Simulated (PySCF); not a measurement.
**Finite-field polarisability of Rn (radon, neutral)**

[Rn], closed-shell 1S. Computed with PySCF 2.14 in aug-cc-pVTZ-PP with ECP60MDF (6s5p4d2f, 55 functions), with a scalar-relativistic core potential. Frozen: 5s2 5p6 5d10. Energy changes in a uniform field (μhartree):

| axis | F (au) | HF | MP2 | CCSD | CCSD(T) |
| --- | --- | --- | --- | --- | --- |
| x | 0.0025 | -102.094 | -105.504 | -105.601 | -106.131 |
| x | 0.005 | -408.489 | -422.143 | -422.530 | -424.656 |

Task: Derive α along x at CCSD(T) from the two fields.

Result: With ΔE = −αF²/2 − γF⁴/24, α = −(16 ΔE(F) − ΔE(2F))/(6F²) = 33.96 bohr³.

Task: And the mean polarisability at each level?

Result: HF 32.67, MP2 33.76, CCSD 33.79, CCSD(T) 33.96 bohr³. Reference: 35 ± 2 bohr³ (recommended; Schwerdtfeger and Nagle, table of static dipole polarizabilities (2023 update)).
